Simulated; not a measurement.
Reaction (formal exchange of groups at the Si–Si bond): `CBO[SiH2][SiH3]` + `C=C1CC1F` → `CBO[SiH2]F` + `C=C1CC1[SiH3]`

Calculated with an electronic-structure code (gas phase, PBE0-D4/def2-TZVP geometries, no zero-point term in ΔE). CBS: MP2 limit from def2 TZ/QZ plus the TZ coupled-cluster correction, frozen cores. Functionals use def2-TZVPP. B3LYP here is the variant with VWN-RPA as its local correlation; programs differ in this. One conformer a species, not always the lowest.

**Question.** Is it downhill or uphill in electronic energy at CCSD(T)/CBS, and by how much? (An estimate is asked.)

**Answer.** The calculation gave: Downhill: ΔE = -2.70 eV.

**Question.** What do these levels give: PBE-D4, r2SCAN-D4, PBE0-D4, B3LYP-D4, ωB97X-V, ωB97M-V, B3LYP, MP2/def2-TZVPP, CCSD/def2-TZVPP, HF/CBS(def2), MP2/CBS(def2), CCSD/CBS(def2)? (An estimate is asked.)

**Answer.** Computed: PBE-D4 -2.30, r2SCAN-D4 -2.54, PBE0-D4 -2.42, B3LYP-D4 -2.53, ωB97X-V -2.52, ωB97M-V -2.63, B3LYP -2.54, MP2/def2-TZVPP -2.88, CCSD/def2-TZVPP -2.68, HF/CBS(def2) -2.80, MP2/CBS(def2) -2.93, CCSD/CBS(def2) -2.72 eV.

Largest T1 diagnostic among the species: 0.013.

From PBE to PBE0 (25 % exact exchange), in def2-TZVPP and without D4, ΔE moves by −0.12 eV.

Wall times of runs on species here (10 to 14 atoms): PBE-D4/def2-TZVPP single point (4 runs), 2.1 to 4.1 s each; PBE0-D4/def2-TZVP vibrational analysis (3 runs), 2.3 to 4.7 min each. They ran on 2 to 4 threads of various Arm Neoverse and Intel Xeon processors. The hosts were shared, and the program was a development build.
